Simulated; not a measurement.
The gradient vanishes at this geometry of SnH3.

```xyz
4

Sn     0.3937     0.0771    -0.1738
H      0.5738    -0.4540     1.4651
H     -0.5511     1.5286    -0.2040
H     -0.4164    -1.1517    -1.0872
```
Charge 0, spin multiplicity 2.

Q: A frequency calculation with PBE/def2-TZVP with def2 ECPs, unrestricted follows. What does it show?

A: Minimum. Modes (cm⁻¹): 618, 671, 671, 1776, 1829, 1829. At this point <S²> = 0.75. Spin–orbit coupling is left out, which matters for heavy atoms.
